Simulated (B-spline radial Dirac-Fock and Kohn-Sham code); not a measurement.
# Binding energies of Cm⁵⁺

System: the Cm⁵⁺ ion, configuration [Rn] 5f5; nuclear rms radius 5.8153 fm (A = 247).

These are calculated numbers from a radial atomic solver; the model is ΔSCF Dirac-Fock with Breit, self-energy and vacuum polarisation, finite nucleus, configuration average. Electron correlation is not included. Energies are counted from the vacuum level.

All terms are in eV, carry their sign (relaxation lowers the binding energy) and add up to the binding energy; ⟨r⟩ is the mean radius of the orbital in the initial state.

| subshell | −ε (Koopmans) | relaxation | Gaunt | retardation | QED | binding energy | ⟨r⟩ (bohr) |
| --- | --- | --- | --- | --- | --- | --- | --- |
| K | 129264.7 | -107.25 | -617.52 | 60.04 | -298.45 | 128301.5 | 0.013 |
| L1 | 24789.8 | -63.58 | -76.79 | 6.07 | -50.78 | 24604.7 | 0.053 |
| L2 | 23916.7 | -69.75 | -129.01 | 11.86 | -5.04 | 23724.7 | 0.043 |
| L3 | 19172.5 | -62.77 | -79.83 | 19.48 | -6.87 | 19042.6 | 0.053 |
| M1 | 6480.7 | -35.61 | -15.45 | 1.24 | -11.92 | 6419.0 | 0.138 |
| M2 | 6083.1 | -37.34 | -25.86 | 1.91 | -1.54 | 6020.3 | 0.129 |
| M3 | 4967.2 | -33.49 | -15.47 | 3.99 | -1.87 | 4920.3 | 0.148 |
| M4 | 4347.4 | -37.38 | -11.49 | 1.14 | 0.81 | ? | 0.128 |
| M5 | 4128.2 | -36.15 | -8.08 | 1.24 | 0.28 | 4085.5 | 0.134 |
| N1 | 1787.5 | -16.20 | -3.61 | 0.29 | -3.21 | 1764.8 | 0.298 |
| N2 | 1604.6 | -16.41 | -6.15 | 0.43 | -0.33 | 1582.1 | 0.296 |
| N3 | 1303.8 | -14.42 | -3.29 | 0.97 | -0.44 | 1286.6 | 0.332 |
| N4 | 1013.7 | -14.80 | -1.91 | 0.15 | 0.25 | 997.4 | 0.328 |
| N5 | 958.9 | -14.22 | -1.09 | 0.19 | 0.12 | 943.9 | 0.338 |
| N6 | 576.4 | -15.25 | 0.06 | -0.11 | 0.24 | 561.3 | 0.324 |
| N7 | 561.8 | -14.94 | 0.43 | -0.10 | 0.18 | 547.3 | 0.330 |
| O1 | 469.3 | -6.06 | -0.79 | 0.05 | -0.81 | 461.7 | 0.617 |
| O2 | 393.4 | -5.79 | -1.34 | 0.08 | -0.05 | 386.3 | 0.638 |
| O3 | 318.7 | -4.81 | -0.63 | 0.21 | -0.08 | 313.4 | 0.713 |
| O4 | 203.7 | -4.15 | -0.22 | 0.01 | 0.08 | 199.5 | 0.787 |
| O5 | 192.2 | -3.88 | -0.05 | 0.02 | 0.05 | 188.3 | 0.813 |
| O6,7 | 70.70 | -2.12 | 0.16 | -0.03 | 0.04 | 68.75 | 1.105 |
| P1 | 121.9 | -1.01 | -0.16 | 0.01 | -0.18 | 120.6 | 1.322 |
| P2 | 95.54 | -0.90 | -0.25 | 0.01 | -0.01 | 94.40 | 1.431 |
| P3 | 80.43 | -0.61 | -0.10 | 0.04 | -0.01 | 79.75 | 1.614 |

Task: Which binding energy belongs in the row of M4?

Result: 4300.4 eV, the sum of the terms in that row (to rounding).

For the deepest level, K (1s), the Breit terms make up -0.435 % of the binding energy, QED -0.233 % and orbital relaxation -0.084 %.

Going to the tabulated ground configuration of the next ion removes an electron from O6,7 (5f), computed at 68.75 eV. NIST lists 69.1 ± 2 eV as the ionisation energy of this species (theoretical), +0.35 eV from the computed value, within the stated uncertainty.
